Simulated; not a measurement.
Reaction (ligand exchange at the Sb–C bond): `[CH3][SbH][CH2]S` + NH₃ → `[CH3][SbH][NH2]` + CH₃SH

Computed with an electronic-structure code on PBE0-D4/def2-TZVP structures; ΔE is electronic, products minus reactants. CCSD(T)/CBS adds triple-zeta CCSD(T) − MP2 to the extrapolated MP2 energy (def2 sets, frozen cores). This one scheme is used for every species. DFT in def2-TZVPP. B3LYP here is the variant with VWN-RPA as its local correlation; programs differ in this. Elements past krypton have def2 core potentials. For Sb outer-core shells are correlated without core-valence functions, which leaves a few kJ/mol of doubt a bond. One conformer a species, not always the lowest.

`[CH3][SbH][CH2]S`:

Cartesian coordinates in Å:
```
C 1.722 0.341 0.237
Sb 0.510 -1.342 -0.333
C -1.252 -0.181 -0.875
S -1.775 1.122 0.252
H 1.095 1.098 0.708
H 2.198 0.753 -0.653
H 2.494 0.007 0.930
H -0.076 -1.616 1.255
H -2.068 -0.878 -1.068
H -1.023 0.320 -1.818
H -1.825 0.376 1.366
```

NH₃:

Z-matrix (Å, degrees):
```
N
H 1 1.013
H 1 1.013 2 107.1
H 1 1.013 2 107.1 3 -114.5
```

`[CH3][SbH][NH2]`:

Z-matrix (Å, degrees):
```
C
Sb 1 2.149
H 1 1.091 2 109.8
H 1 1.090 2 108.6 3 119.6
H 1 1.090 2 110.1 3 -120.6
N 2 2.038 1 93.9 3 166.5
H 2 1.726 1 92.6 3 67.6
H 6 1.012 2 113.9 1 -70.2
H 6 1.012 2 111.8 1 167.1
```

CH₃SH:

Z-matrix (Å, degrees):
```
C
S 1 1.806
H 1 1.089 2 111.5
H 1 1.089 2 111.5 3 -123.8
H 1 1.090 2 106.2 3 118.1
H 2 1.342 1 97.1 3 61.9
```

Question: Is it downhill or uphill in electronic energy at CCSD(T)/CBS, and by how much? (Best estimate.)

Answer: the program gave: Nearly level: ΔE = -0.2 kJ/mol.

Question: What do these levels give: PBE-D4, r2SCAN-D4, ωB97M-V, B2PLYP, PBE0, B3LYP, SCS-MP2/def2-TZVPP, HF/def2-QZVPP, MP2/def2-QZVPP, SCS-MP2/def2-QZVPP, MP2/CBS(def2), CCSD/CBS(def2)? (An estimate is asked.)

Answer: the program gave: PBE-D4 -1.2, r2SCAN-D4 -5.9, ωB97M-V -6.2, B2PLYP -9.7, PBE0 -7.0, B3LYP -15.3, SCS-MP2/def2-TZVPP -4.2, HF/def2-QZVPP -24.5, MP2/def2-QZVPP 3.6, SCS-MP2/def2-QZVPP -3.7, MP2/CBS(def2) 4.8, CCSD/CBS(def2) -3.5 kJ/mol.

Largest T1 diagnostic among the species: 0.012.

The D4 term adds +9.6 kJ/mol with B3LYP and +5.4 kJ/mol with PBE0; it sums over pairs of atoms, weighted by their polarisabilities, and B3LYP, whose exchange is more repulsive, gets the larger term. In def2-TZVPP, CCSD(T) changes the Hartree–Fock value by +21.3 kJ/mol (the triples alone add +3.3 kJ/mol) and MP2 changes it by +26.4 kJ/mol.

Wall times of runs on species here (4 to 11 atoms): B97M-V/def2-TZVPP single point (3 runs), 0.9 to 12 s each; PBE-D4/def2-TZVPP single point (4 runs), 0.4 to 3 s each; wB97M-V/def2-TZVPP single point (4 runs), 1.1 to 14 s each; PBE0-D4/def2-TZVP vibrational analysis (3 runs), 7.5 s to 2.1 min each; PBE0-D4/def2-TZVP relaxation (4 runs), 2.4 to 36 s each; CCSD(T)/def2-TZVPP single point (4 runs), 1.4 s to 3.2 min each. They ran on 2 to 4 threads of various AMD EPYC, Arm Neoverse and Intel Xeon processors. The hosts were shared with other jobs. The program was a development build.
